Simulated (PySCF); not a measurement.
**NMR parameters of GeFMe3**

GeFMe3, C3H9FGe, point group C1.

Bonds: Ge1-F2 1.759 Å, Ge1-C3 1.941 Å, Ge1-C7 1.941 Å, Ge1-C11 1.940 Å. C3 carries H4, H5, H6; C7 carries H8, H9, H10; C11 carries H12, H13, H14.

GIAO calculations in PySCF 2.14.0 with density-fitted response routines on the PBE0-D3(BJ)/def2-SVP structure: isolated species, non-relativistic, equivalent atoms averaged; basis pcSseg-1 (pcSseg-2 on Ge).

**Question.** Give the isotropic shieldings (ppm) with B3LYP, PBE, PBE0.

**Answer.** 
```tsv
atoms	environment	B3LYP	PBE	PBE0
Ge1	germanium bonded to 3 C, F	1141	1105	1182
F2	fluorine bonded to Ge	384.3	368.8	389.5
C3/C7/C11	carbon bonded to Ge, 3 H	177.6	177.9	183.3
H4/H5/H6/H8/H9/H10/H12/H13/H14	hydrogen on a carbon bonded to Ge	30.98	30.80	30.87
HOMO–LUMO gap (eV)	–	8.87	7.26	9.46
```

**Question.** And the chemical shifts, against references computed in the same way?

**Answer.** 
| atoms | nucleus, reference | B3LYP | PBE | PBE0 |
| --- | --- | --- | --- | --- |
| F2 | 19F, CFCl3 | -212.3 | -224.1 | -212.3 |
| C3/C7/C11 | 13C, TMS | 1.6 | 2.2 | 1.1 |
| H4/H5/H6/H8/H9/H10/H12/H13/H14 | 1H, TMS | 0.40 | 0.40 | 0.40 |

**Question.** Which part of the shielding of Ge1 depends on the functional?

**Answer.** Diamagnetic: B3LYP 2760, PBE 2760, PBE0 2760 ppm; paramagnetic: B3LYP -1619, PBE -1655, PBE0 -1579 ppm. The diamagnetic part, set mainly by inner electrons, hardly moves; the paramagnetic part goes with low-lying magnetically allowed excitations and carries the spread.

**Question.** What couplings does PBE/pcJ-1 (pcSseg-1 on Ge) (spin–dipole term only in couplings to heteroatoms) give?

**Answer.** 1J(C3,H4) = 123.6, 2J(H4,H5) = -12.0, 2J(C3,C7) = 5.5, 2J(F2,C3) = 3.0, 3J(F2,H4) = 4.7 Hz (averaged over equivalent pairs; isotopes 13C, 1H, 19F).

Relativistic effects, spin–orbit coupling among them, are left out; they matter for Ge and for the light atoms bonded to it. Unscaled 19F shifts against computed CFCl3 carry errors that often reach 10 to 50 ppm.

Wall time of the runs with 14 atoms in the input: B3LYP/pcSseg-1 Ge:pcSseg-2 NMR shielding, 11 s; PBE0/pcSseg-1 Ge:pcSseg-2 NMR shielding, 18 s; PBE/pcSseg-1 Ge:pcSseg-2 NMR shielding, 19 s; PBE/pcJ-1 Ge:pcSseg-1 indirect spin-spin coupling, 21 s. They ran on one thread of AMD EPYC 9R45. Each time covers all that its run computed. The hosts were shared, so the times are rough.
